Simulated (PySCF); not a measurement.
**Two-component Hartree-Fock for U⁶⁸⁺ (uranium, charge +68)**

Start: [Ar] 3d6; 3d3/2 filled at m_j = -3/2, -1/2, +1/2, +3/2; 3d5/2 filled at m_j = +3/2, +5/2. Calculated with PySCF 2.14 in an uncontracted even-tempered set (15 s from 24 bohr⁻², ratio 2.8; 13 p from 31 bohr⁻², ratio 2.8; 8 d from 31 bohr⁻², ratio 2.8; 3 f from 100 bohr⁻², ratio 3): generalised Hartree-Fock with the X2C-1e Hamiltonian and a Gaussian nucleus; one run each with spin-orbit coupling (SO) switched off, then screened by Boettger's factors.

```tsv
spinor shell	electrons	ε, spin-free (eV)	ε, screened SO (eV)	weight of nominal j (screened SO)	rms radius, screened SO (bohr)
1s1/2	2	-121350.7	-121265.5	1.000	0.0153
2s1/2	2	-26807.0	-26776.2	1.000	0.0616
2p1/2	2	-23163.4	-26016.8	1.000	0.0516
2p3/2	4	-23163.4	-22134.7	1.000	0.0609
3s1/2	2	-10044.3	-10034.7	1.000	0.153
3p1/2	2	-8992.8	-9727.2	1.000	0.145
3p3/2	4	-8992.8	-8719.2	1.000	0.163
3d3/2	4	-8189.1	-8297.0	0.998	0.138
3d5/2	2	-8189.1	-8094.8	0.998	0.142
```

```tsv
quantity	spin-free	screened SO
E (hartree)	-23173.86355	-23265.27245
M_J	4	4
⟨J²⟩	20.000	20.002
⟨L²⟩	6.000	13.877
⟨S²⟩	6.000	2.743
```

Each row is a mean over spinors that exchange with the open shell spreads.

Breit and QED terms are absent; they matter most for the inner s and p1/2 levels.

Densities and radii are taken from the X2C orbitals without a picture-change correction, which distorts them close to the nucleus.

Without spin-orbit coupling the j labels of p, d and f shells carry no meaning; the spin-free column gives the mean over the occupied spinors of each nl shell.

Time and hardware: of two timed runs behind this, the shorter took 6.5 s of wall time and the longer 17 s, on one thread of Arm Neoverse N1. The hosts were shared with other jobs, which can slow a run. Work shared with other runs, such as the integrals, isn't counted.
